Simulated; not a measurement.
An input meant for CoH(CO)4 (C₄HCoO₄) (charge 0, singlet).

```yaml
crystal:
  periodic: [false, false, false]
  atoms:
    - {symbol: Co, position_ang: [-0.000166, 0.000182, 0.067076]}
    - {symbol: H, position_ang: [-0.003847, 0.004137, 1.540781]}
    - {symbol: C, position_ang: [0.004015, -0.003998, -1.719129]}
    - {symbol: O, position_ang: [0.006619, -0.006603, -2.864517]}
    - {symbol: C, position_ang: [1.749449, 0.003854, 0.371601]}
    - {symbol: O, position_ang: [2.867130, 0.006336, 0.631477]}
    - {symbol: C, position_ang: [-0.878785, 1.515107, 0.361524]}
    - {symbol: O, position_ang: [-1.440319, 2.483215, 0.614934]}
    - {symbol: C, position_ang: [-0.873134, -1.516630, 0.369015]}
    - {symbol: O, position_ang: [-1.430951, -2.485600, 0.627249]}
basis:
  gaussian: {orbitals: ANO-RCC-VTZP}
hamiltonian: {xc: {name: HF}}
correlation: {method: mp2, frozen_orbitals: {Co: 9}}
scf: {lower_state_search: light}
output: {forces: true}
```

```sh
$ dft run in.yaml --threads 4 --pin off --events-out ev --progress --plain --max-ram 8704MiB
```

Output, abridged:

```
Functional definition: HF
Error: "frozen_orbitals" has no count for H
```

Something in this input is off. What?

Frozen orbitals are typed for one element alone, and the program wants a count for each (the count typed has to fit that element's core, too). The input was rejected before any iteration.

The run behind this (10 atoms in its input) lasted 0.1 s of wall time on 4 threads of Arm Neoverse V2. The host was shared, so the time is rough. The program was a development build.
